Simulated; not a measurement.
Correlation energies from several functionals, in hartree. Species: Tl3+ [Xe] 4f14 5d10; Li [He] 2s1; Sr [Kr] 5s2. All-electron calculation, non-relativistic Kohn-Sham, LDA (Slater exchange, Perdew-Wang correlation), spin-polarised, spherical densities, point nucleus. Program: a radial shooting solver on a logarithmic mesh with Libxc functionals. Every spin shell is full or empty, so the densities are truly spherical. Functionals are evaluated on that one density, not self-consistently.

| functional | Tl3+ | Li | Sr |
|---|---|---|---|
| PW92 | -8.3068 | -0.15016 | -3.4412 |
| VWN5 | -8.3408 | -0.15083 | -3.4563 |
| Chachiyo | -8.2180 | -0.14699 | -3.3925 |
| AM05 | -7.8348 | -0.13110 | -3.1804 |
| revTPSS | -4.9278 | -0.052013 | -1.8815 |
| SCAN | -4.9046 | -0.045990 | -1.8574 |
| B95 | -6.0840 | -0.053623 | -2.2309 |
| Tao-Mo | -4.7852 | -0.034351 | -1.7675 |

Run times: 3 timed runs behind this took 0.11 to 0.31 s of wall time each, on one thread (processor not recorded).
